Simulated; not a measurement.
Reactions of CH4Br2Si (`BrC[SiH2]Br`).

Program: an electronic-structure code. Geometries: PBE0-D4/def2-TZVP. ΔE: electronic, gas phase. CBS: MP2 limit from def2 TZ/QZ plus the TZ coupled-cluster correction, frozen cores. This one scheme is used for every species. For Br outer-core shells are correlated without core-valence functions, which leaves a few kJ/mol of doubt a bond. Scalar relativity is left out up to krypton. Each species was taken in one conformer, which may not be the lowest.

**Question.** Order these by ΔE at CCSD(T)/CBS, lowest first. (Best estimate.)
A. `BrC[SiH2]Br` + `C=N` → `C=N[SiH2]Br` + `CBr`
B. `BrC[SiH2]Br` + H₂ → `[SiH3]Br` + `CBr`
C. `BrC[SiH2]Br` + H₂ → `C[SiH2]Br` + HBr
D. `BrC[SiH2]Br` + `C#CO` → `C#CO[SiH2]Br` + `CBr`
E. `BrC[SiH2]Br` + `O[SiH](Cl)CF` → `FC[SiH2]CBr` + `O[SiH](Cl)Br`
F. `BrC[SiH2]Br` + `N=[CH][AlH][CH2][SiH3]` → `N=C[SiH2]CBr` + `[SiH3][CH2][AlH][Br]`
G. `BrC[SiH2]Br` + `BC=C` → `B[SiH2]Br` + `C=CCBr`

**Answer.** D (-89.4 kJ/mol), C (-80.8 kJ/mol), F (-72.3 kJ/mol), A (-35.6 kJ/mol), B (-14.5 kJ/mol), E (+3.1 kJ/mol), G (+74.5 kJ/mol).

Largest T1 diagnostic: 0.013, for `C#CO`.

Wall times of runs on species here: PBE0-D4/def2-TZVP vibrational analysis (13 runs), 0.15 s to 2.2 min each. They ran on 2 to 4 threads of various AMD EPYC, Arm Neoverse and Intel Xeon processors (where recorded). Some shared hosts; development build.
